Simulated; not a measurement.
PBE against PBE0 for TiH. Each level is taken at its own relaxed geometries (where no basis is named, def2-TZVP; DFT functionals carry a dispersion term only where D3 is named; B3LYP without a tag has the VWN-RPA local term).

The structure compared is the lowest at PBE0 among those that both levels reach and that pass the checks made (modes over 15 cm⁻¹, clear bonding, no singlet with degenerate open orbitals and, where defined, T1 under 0.022 for singlets or 0.03 for open shells and <S²> within 0.1 of the pure value). Its geometry at PBE0:

```xyz
2

Ti    -0.0054     0.0016    -0.8770
H      0.0054    -0.0016     0.8770
```
Charge 0, spin multiplicity 4.

| quantity | B3LYP/6-31G* | PBE | r2SCAN | B3LYP (VWN5) | PBE0 | PBE − PBE0 |
|---|---|---|---|---|---|---|
| mean Ti–H bond of the quartet (Å) | 1.782 | 1.751 | 1.753 | 1.758 | 1.754 | -0.003 |
| highest mode of the quartet (cm⁻¹) | 1554 | 1557 | 1571 | 1574 | 1583 | -26 |

Open shells are unrestricted. Multiplicity 2 is left out (<S²> = 1.753 at PBE0). Multiplicity 6 is left out (a loose contact at PBE0). The multiplicity alone is fixed; the levels may sit in different spatial states. CCSD(T) was run as well, but none of its ends passes the checks.

PBE0 is itself an approximate functional, so these are differences between two approximations. Differences are taken before rounding.
Like structures have the same bonds, angles within 12° and torsions within 30°; open shells and d-metal species must also agree within 0.045 Å and 12 % in the top mode, and such a diatomic may not be both longer by over 0.015 Å and stiffer by over 3 % at one level, to screen out the grossest mismatches of electronic state.
Bonds are judged by distance (1.2 times the sum of covalent radii, 1.32 for bridging hydrogen, 1.5 where pieces are held stiffly; atoms across a flat four-ring of two O, N, S or halogen bridges, and doubly bridged s-block atoms, are not joined).
